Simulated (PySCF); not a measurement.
CLi6, SMILES [C]([Li])(->[Li])(->[Li])([Li])([Li])[Li].

Geometry optimised at B3LYP-D3(BJ)/def2-TZVP.

Two levels are set side by side: TDDFT-PBE/def2-SVPD (PySCF) and TDDFT-M06-2X/def2-SVPD (PySCF). Vertical, same geometry. The lowest singlet is HOMO→LUMO 97 % with PBE and HOMO→LUMO 99 % with the other functional; states are paired by order. Differences are taken from unrounded values.

```tsv
quantity	TDDFT-PBE
lowest singlet excitation (eV)	1.42
lowest triplet excitation (TDA) (eV)	0.75
first bright state (f over 0.05) (eV)	1.42
its oscillator strength	0.36
```

**Question.** These are the TDDFT-PBE values. What does TDDFT-M06-2X give? (The exact figures need the calculation; the answer reports its results.)

**Answer.** 
| quantity | TDDFT-M06-2X | TDDFT-PBE minus TDDFT-M06-2X |
|---|---|---|
| lowest singlet excitation (eV) | 1.35 | 0.07 |
| lowest triplet excitation (TDA) (eV) | 0.38 | 0.37 |
| first bright state (f over 0.05) (eV) | 1.35 | 0.07 |
| its oscillator strength | 0.43 | -0.08 |

Rough cost on one machine, each run with all the roots and properties that it gave: TDDFT-M06-2X against TDDFT-PBE about 8 times.
